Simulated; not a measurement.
Reactions of ClH$_{3}$O$_{3}$Ti (`[OH][Ti]([OH])([OH])[Cl]`).

Gas-phase electronic energies from the program, PBE0-D4/def2-TZVP geometries. CBS: MP2 limit from def2 TZ/QZ plus the TZ coupled-cluster correction, frozen cores. This one scheme is used for every species. Functionals use def2-TZVPP. Elements past krypton have def2 core potentials. For Br, Mg, Sn, Ti outer-core shells are correlated without core-valence functions, which leaves a few kJ/mol of doubt a bond. Scalar relativity is left out up to krypton. Each species was taken in one conformer, which may not be the lowest.

```json
{"reaction": "`[OH][Ti]([OH])([OH])[Cl]` + `NB(Br)O[SiH3]` → `[OH][Ti]([OH])([OH])[Br]` + `NB(Cl)O[SiH3]`", "CCSD(T)/CBS(def2) (kJ/mol)": "-1"}
{"reaction": "`[OH][Ti]([OH])([OH])[Cl]` + CH₄ → `[CH3][Ti]([OH])([OH])[OH]` + HCl", "CCSD(T)/CBS(def2) (kJ/mol)": "183"}
{"reaction": "`[OH][Ti]([OH])([OH])[Cl]` + `C[S][Mg][Cl]` → `[OH][Ti]([OH])([Cl])[Cl]` + `C[S][Mg][OH]`", "CCSD(T)/CBS(def2) (kJ/mol)": "?"}
{"reaction": "`[OH][Ti]([OH])([OH])[Cl]` + `CC(C)[O][Al]([F])[Cl]` → `CC(C)[O][Ti]([OH])([OH])[OH]` + `[F][Al]([Cl])[Cl]`", "CCSD(T)/CBS(def2) (kJ/mol)": "-4"}
{"reaction": "`[OH][Ti]([OH])([OH])[Cl]` + `[NH2][SnH2][Cl]` → `[NH2][Ti]([OH])([OH])[OH]` + `[Cl][SnH2][Cl]`", "CCSD(T)/CBS(def2) (kJ/mol)": "6"}
```

Question: Fill in the missing values. (An estimate is asked.)

Answer: the program gave: `[OH][Ti]([OH])([OH])[Cl]` + `C[S][Mg][Cl]` → `[OH][Ti]([OH])([Cl])[Cl]` + `C[S][Mg][OH]`: +48.9 kJ/mol.

Largest T1 diagnostic: 0.024, for `[OH][Ti]([OH])([Cl])[Cl]`.

Wall times of runs on species here (2 to 18 atoms): PBE0-D4/def2-TZVPP single point (16 runs), 0.2 to 6.5 s each on 2 to 8 threads, plus one NVIDIA H100 GPU for 2 of the runs; PBE0-D4/def2-TZVP vibrational analysis (13 runs), 1.5 s to 3.4 min each on 2 to 8 threads. They ran on various AMD EPYC, Arm Neoverse and Intel Xeon processors (where recorded). Some hosts and some GPUs were shared, and the program was a development build.
